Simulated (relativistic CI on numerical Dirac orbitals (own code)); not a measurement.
Slater and spin-orbit integrals, No

Method of calculation: Dirac-Coulomb-Breit CI, KLI orbitals optimised for each configuration, model QED (radiative potential, 1s self-energy scaled to tabulated hydrogen-like ionisation energies), valence Slater integrals scaled by 0.85, P86 correlation energy added to each configuration (own radial code, finite nucleus).

Slater integrals F^k, G^k are unscaled and averaged over j, outside the closed core [Rn] 5f14; ζ comes from projecting the Hamiltonian with its Breit term on Σ l·s of the shell.

- 7s7p: G^1(7s,7p) = 18970, ζ(7p) = 2880.5 cm⁻¹; <r>(7s) = 3.762, <r^2>(7s) = 16.22, <r>(7p) = 6.057, <r^2>(7p) = 42.41 (bohr units).
- 7p²: F^2(7p,7p) = 18399, ζ(7p) = 3391.8 cm⁻¹; <r>(7p) = 5.69, <r^2>(7p) = 37.22 (bohr units).
- 7s7d: G^2(7s,7d) = 2768.5, ζ(7d) = 143.44 cm⁻¹; <r>(7s) = 3.621, <r^2>(7s) = 14.96, <r>(7d) = 15.19, <r^2>(7d) = 269 (bohr units).

In this model ζ of a weakly bound d, f or g electron outside closed shells comes out too small, for d by up to a factor of two or three and at times with the wrong sign; that of an outer p electron is too small as well.

For a near-neutral ion this model can misplace configurations by up to about 10,000 cm⁻¹ (more where the count of f electrons changes) and terms by 10 to 25 % of their spread. Rates follow the energies as ν³ (E1, M1) or ν⁵ (E2), so they and the lifetimes can be off by large factors. The fine structure of a lone outer electron comes out too small, for d and f at times inverted, and misplaced configurations move strength between like terms.

Averages of the first 10 configurations, taken without configuration mixing, which lowers the lowest level and can move excited configurations by several eV; other configurations of the list can lie among them:

| Configuration | Parity | States | Average energy above the lowest level (eV) |
| --- | --- | --- | --- |
| 7s² | even | 1 | 0.3 |
| 7s7p | odd | 12 | 2.9 |
| 7p² | even | 15 | 6.6 |
| 7s7d | even | 20 | 5.1 |
| 6d² | even | 45 | 7.4 |
| 7s6d | even | 20 | 3.7 |
| 7s8s | even | 4 | 4.2 |
| 7s8p | odd | 12 | 4.9 |
| 7s9s | even | 4 | 5.3 |
| 7s6f | odd | 28 | 5.4 |

Time and hardware: the calculation behind this took 4.8 s of wall time on one thread (processor not recorded).
